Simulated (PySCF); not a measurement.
A PySCF script (with the pyscf-properties extension) for the NMR shieldings of SMILES CCB1CCCCC1, C$_{7}$H$_{15}$B, on a PBE0-D3(BJ)/def2-SVP geometry:

```python
import basis_set_exchange as bse
import numpy as np
from pyscf import gto, dft
from pyscf.prop import nmr

atoms = """
C     3.599585    1.095844    0.084894
C     2.638444    0.075916   -0.512242
B     1.109321    0.170832   -0.150023
C     0.195937   -1.106138   -0.277436
C    -1.304396   -0.839564   -0.399161
C    -1.770704    0.270560    0.537872
C    -1.059623    1.591678    0.262201
C     0.458210    1.485973    0.420528
H     3.651640    1.003072    1.181733
H     3.285403    2.128416   -0.132479
H     4.625172    0.978929   -0.299990
H     2.618033    0.184461   -1.619884
H     3.006402   -0.955101   -0.360888
H     0.399130   -1.626896    0.685267
H     0.559302   -1.811149   -1.044906
H    -1.885443   -1.759207   -0.215092
H    -1.537561   -0.541403   -1.437777
H    -2.861038    0.406171    0.446068
H    -1.587763   -0.033159    1.586123
H    -1.293299    1.903236   -0.772157
H    -1.468841    2.383921    0.911386
H     0.715089    1.422936    1.502187
H     0.971480    2.400518    0.079404
"""
names = dict.fromkeys(["C", "B", "H"], "pcSseg-1")
basis = {el: gto.basis.parse(bse.get_basis(n, elements=[el], fmt="nwchem")) for el, n in names.items()}
mol = gto.M(atom=atoms, basis=basis, charge=0, verbose=0)
mf = dft.RKS(mol, xc="HYB_GGA_XC_WB97X_D")
mf.grids.level = 2
mf.grids.alignment = dft.numint.BLKSIZE   # the property module wants whole blocks of grid points
mf.conv_tol = 1e-9
mf.kernel()

calc = nmr.RKS(mf)   # GIAO
C = mf.mo_coeff
Co = C[:, mf.mo_occ > 0]
resp = mf.gen_response(singlet=True, hermi=2)
def vind(x):   # induced exchange potential for any number of trial vectors
    d = np.einsum("pi,xij,qj->xpq", C, 2 * x.reshape(-1, C.shape[1], Co.shape[1]), Co, optimize=True)
    return np.einsum("xpq,pi,qj->xij", resp(d - d.transpose(0, 2, 1)), C, Co, optimize=True).ravel()
mo1, _ = nmr.rhf.solve_mo1(calc, with_cphf=vind)
sigma = calc.kernel(mo1)
for i, s in enumerate(sigma):   # ppm
    print("%2d %-2s %9.2f" % (i, mol.atom_pure_symbol(i), np.trace(s) / 3))
```

Question: What does it print?

Answer: 
```
 0 C     174.97
 1 C     160.86
 2 B      19.44
 3 C     156.69
 4 C     158.71
 5 C     155.18
 6 C     159.09
 7 C     160.40
 8 H      30.74
 9 H      30.15
10 H      30.32
11 H      30.73
12 H      30.06
13 H      30.85
14 H      29.96
15 H      29.66
16 H      30.20
17 H      29.76
18 H      30.20
19 H      30.20
20 H      29.60
21 H      30.91
22 H      29.61
```

These numbers come from an equivalent density-fitted implementation of the same equations, which agrees with the script to about 0.01 ppm for H and up to a few tenths of a ppm for heavy atoms, so last digits may differ.

Question: Turn these shieldings into chemical shifts. Scale: 13C (184.54 ppm), 1H (31.38 ppm) vs TMS; BF3·OEt2 for 11B (101.61 ppm) (reference shieldings calculated alike).

Answer: Averaging equivalent atoms: C 5: 29.4; C 3/7: 26.0; C 4/6: 25.6; C 1: 23.7; C 0: 9.6; B 2: 82.2; H 15/16/19/20: 1.46; H 17/18: 1.40; H 13/14/21/22: 1.05; H 11/12: 0.98; H 8/9/10: 0.97 ppm. 

Size and cost of the density-fitted run: 211 basis functions, 69 s wall time on 1 thread of an Intel Xeon, shared host; peak memory 1.1 GiB.
